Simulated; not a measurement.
Input:

Input:
```yaml
crystal:
  periodic: [false, false, false]
  atoms:
    - {symbol: O, position_ang: [-2.06781993, 0.38864619, 0.45723821]}
    - {symbol: C, position_ang: [-0.93595206, 0.12926524, 0.05034410]}
    - {symbol: B, position_ang: [0.47447164, -0.01172477, 0.01252231]}
    - {symbol: F, position_ang: [1.30828178, 0.89369781, -0.68823989]}
    - {symbol: F, position_ang: [1.11369939, -1.26808356, 0.15451884]}
basis:
  gaussian:
    orbitals: def2-TZVP
hamiltonian:
  xc: b3lyp
  dispersion: d3bj
total_charge: -1
relax: {f_tol: 0.002, max_steps: 150}
```

**Question.** What final total energy does it print?

**Answer.** -338.11900 Eh (B3LYP-D3(BJ)/def2-TZVP). The basis has 155 functions. The run takes around 50 core-seconds (rough).

It need not be the lowest isomer of its formula. Whether it binds its extra electron was not tested at this geometry.
